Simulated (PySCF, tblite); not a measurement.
Isomers of C5H11NSi2. Level: GFN2-xTB in tblite, geometry and Hessian alike; calculated harmonic values, unscaled, isolated species. This tight-binding method is rough: wavenumbers can miss measured ones by several per cent, in bad cases by 10 to 20. Modes of hydrogen on silicon can be 10 to 20 % off. One conformer each.

Electronic energies: PBE0/pcSseg-1 single points on the GFN2-xTB geometries (PySCF, gas phase).

```csv
SMILES,"electronic energy, lowest = 0 (kJ/mol)"
CC[Si@@H]1C[SiH2][C@@H]1C#N,0.0
C=C[SiH2]N([SiH3])C1=CC1,226.6
[H]/N=C(\C[SiH3])CC#C[SiH3],225.1
```

Q: How do GFN2-xTB zero-point energies change the relative energies?

A: 
```json
{"SMILES": "CC[Si@@H]1C[SiH2][C@@H]1C#N", "ZPE (kJ/mol)": "372.4", "of it from modes above 1550 cm⁻¹": "198.4", "electronic (kJ/mol)": "0.0", "with ZPE, lowest = 0 (kJ/mol)": "0.0", "lowest mode (cm⁻¹)": "48", "rings": "1"}
{"SMILES": "[H]/N=C(\\C[SiH3])CC#C[SiH3]", "ZPE (kJ/mol)": "348.6", "of it from modes above 1550 cm⁻¹": "196.1", "electronic (kJ/mol)": "225.1", "with ZPE, lowest = 0 (kJ/mol)": "201.4", "lowest mode (cm⁻¹)": "8", "rings": "0"}
{"SMILES": "C=C[SiH2]N([SiH3])C1=CC1", "ZPE (kJ/mol)": "352.3", "of it from modes above 1550 cm⁻¹": "198.9", "electronic (kJ/mol)": "226.6", "with ZPE, lowest = 0 (kJ/mol)": "206.5", "lowest mode (cm⁻¹)": "12i", "rings": "1"}
```

The zero-point energies span 23.8 kJ/mol, from `[H]/N=C(\C[SiH3])CC#C[SiH3]` to `CC[Si@@H]1C[SiH2][C@@H]1C#N`. Slightly imaginary modes are left out of the zero-point energy: `C=C[SiH2]N([SiH3])C1=CC1` 12.4i cm⁻¹. The order is unchanged.

Q: And how do the electronic energies of GFN2-xTB itself compare?

A: `CC[Si@@H]1C[SiH2][C@@H]1C#N` 0.0; `[H]/N=C(\C[SiH3])CC#C[SiH3]` 30.6; `C=C[SiH2]N([SiH3])C1=CC1` 12.9 kJ/mol, lowest = 0. Against the energies above, taken from the same isomer `CC[Si@@H]1C[SiH2][C@@H]1C#N`, the largest difference is 213.7 kJ/mol.

Wall time of the runs with 19 atoms in the input: PBE0/pcSseg-1 NMR shielding in PySCF (3 runs), 35 s to 2 min each. They ran on one thread of various Arm Neoverse and Intel Xeon processors. The times give a sense of scale. The hosts were shared, so the times are rough.
